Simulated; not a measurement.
Reactions of C2H7AlTe, SMILES `[AlH2][CH2]C[TeH]`.

Calculated with an electronic-structure code (gas phase, PBE0-D4/def2-TZVP geometries, no zero-point term in ΔE). CCSD(T)/CBS adds triple-zeta CCSD(T) − MP2 to the extrapolated MP2 energy (def2 sets, frozen cores). This one scheme is used for every species, atoms too. DFT in def2-TZVPP. No spin–orbit coupling; open shells (•) take unrestricted orbitals. Spin–orbit coupling would lower the free atoms: a little for Al, C; strongly for Te. Elements past krypton have def2 core potentials. Bonds to Ge, Te are less sure, by a few kJ/mol each and by 10 to 20 or more in all where they break to atoms, as the def2 sets lack core-valence functions. Scalar relativity is left out up to krypton. One conformer a species, not always the lowest. Close contacts that the SMILES don't draw, and that count in the energies: S···Al 2.54 Å in `[AlH2][O]CS`; Al···S 2.49 Å in `CSC[CH2][AlH2]`; Cl···Al 2.53 Å in `[AlH2][CH2]C(Cl)Cl`.

| reaction | CCSD(T)/CBS(def2) (eV) |
| --- | --- |
| `[AlH2][CH2]C[TeH]` + CH₄ → `CCC[TeH]` + `[AlH3]` | ? |
| `[AlH2][CH2]C[TeH]` → Al• + 2 C• + 7 H• + Te• | 36.21 |
| `[AlH2][CH2]C[TeH]` + H₂ → `CC[TeH]` + `[AlH3]` | -0.27 |
| `[AlH2][CH2]C[TeH]` + `BCl` → `ClB[TeH]` + `C[CH2][AlH2]` | -0.96 |
| `[AlH2][CH2]C[TeH]` + `OCS` → `[AlH2][O]CS` + `CC[TeH]` | ? |
| `[AlH2][CH2]C[TeH]` + CH₄ → `CC[TeH]` + `[CH3][AlH2]` | ? |
| `[AlH2][CH2]C[TeH]` + CH₃SH → `CSC[CH2][AlH2]` + H₂Te | -0.37 |
| `[AlH2][CH2]C[TeH]` + `N[SiH2][GeH3]` → `[AlH2][NH][SiH2][GeH3]` + `CC[TeH]` | -1.27 |
| `[AlH2][CH2]C[TeH]` + `C[SiH2]BN` → `C[SiH2]B[NH][AlH2]` + `CC[TeH]` | -0.86 |
| `[AlH2][CH2]C[TeH]` + `CCC(Cl)Cl` → `[AlH2][CH2]C(Cl)Cl` + `CCC[TeH]` | -0.24 |

(1) Fill in the missing values. (Best estimate.)

Largest T1 diagnostic: 0.018, for Al•.

Results:

(1) The program gave: `[AlH2][CH2]C[TeH]` + CH₄ → `CCC[TeH]` + `[AlH3]`: +0.41 eV; `[AlH2][CH2]C[TeH]` + `OCS` → `[AlH2][O]CS` + `CC[TeH]`: -1.82 eV; `[AlH2][CH2]C[TeH]` + CH₄ → `CC[TeH]` + `[CH3][AlH2]`: -0.03 eV.

Wall times of runs on species here (2 to 14 atoms): PBE0-D4/def2-TZVPP single point (21 runs), 0.05 to 4.5 s each; PBE0-D4/def2-TZVP relaxation (21 runs), 0.15 to 44 s each; PBE0-D4/def2-TZVP vibrational analysis (17 runs), 0.15 s to 3.9 min each; CCSD(T)/def2-TZVPP single point (21 runs), 0.1 s to 15 min each. They ran on 2 to 4 threads of various AMD EPYC, Arm Neoverse and Intel Xeon processors (where recorded). Some hosts were shared, so the times are rough. The program was a development build.
